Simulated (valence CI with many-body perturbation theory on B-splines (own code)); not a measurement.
Results of a calculation; reference values are marked as such.
Sensitivity of CI+MBPT for Fl73+

Level of theory: configuration interaction combined with many-body perturbation theory (CI+MBPT): five valence electrons over a frozen Dirac-Fock core [Kr], radial functions for each j: 6 s, 6 p, 5 d, 5 f, 1 g, with the one-electron correlation potential Σ1 (screened to all orders), the two-electron term Σ2, the three-electron term Σ3, Breit, model QED; selected single and double excitations, second order for the rest, scaled by the run's own slope (own B-spline code, finite nucleus).

The last digits are not significant, and no measured levels were compared; by estimate large intervals hold to a few tenths of a per cent, small ones and those within an open d or f shell to about a per cent. The list stops below the first excitations out of the core. Only levels of the ground parity were solved; by the run's estimate the other parity begins above the list, which can be wrong where configurations are misplaced. The start configuration was taken from a lighter ion of the sequence.

The reference run has the lowest level (4d3/2^4 4d5/2) J=5/2 and an ionisation energy of 5605.90 eV. Its largest variational space holds 10000 state functions.

Levels are named by their leading jj configuration (3d3/2^4 stands for four electrons in 3d with j = 3/2), which in mixed levels can hold well under half, so a name can repeat and another be missing. Letters in brackets count levels of one name in rising energy.

Changed runs:
A. orbitals per symmetry with explicit Σ2 and valence Breit (the others get mean screening factors) 5 → 1
B. Breit term on → off
C. screening of Σ1 on → off
D. Davidson iteration limit 60 → 2 (bad on purpose)

Excitation energies of the reference run in cm⁻¹, and shifts in cm⁻¹:

```
                      Level  Reference      A       B      C       D
(4d3/2^3 4d5/2^2) J=5/2 [a]    1303510    +69  +18987   +580       0
(4d3/2^3 4d5/2^2) J=7/2 [a]    1366440    +87  +21669   +579    -0.1
   (4d3/2^3 4d5/2^2) J=11/2    1377750    +90  +27414   +579       0
(4d3/2^3 4d5/2^2) J=3/2 [a]    1378660   +133  +18278   +579    -0.2
    (4d3/2^3 4d5/2^2) J=9/2    1409910    +96  +24110   +580    +0.1
(4d3/2^3 4d5/2^2) J=5/2 [b]    1434310   +114  +21450   +580     +34
(4d3/2^3 4d5/2^2) J=7/2 [b]    1455820   +136  +22004   +580    +0.1
    (4d3/2^3 4d5/2^2) J=1/2    1466610   +135  +18981   +583    -0.1
(4d3/2^3 4d5/2^2) J=3/2 [b]    1571020   +323  +17613   +580    -0.2
     Ionisation energy (eV)    5605.90  +0.12   +4.06  +0.12  -3e-05
```

Run D: The Davidson iterations stopped at their limit.

Timing: 5 timed runs behind this (1 unconverged or failed) lasted 34 to 45 s of wall time each (median 44 s), on one thread of Arm Neoverse V1. The hosts were shared with other jobs.
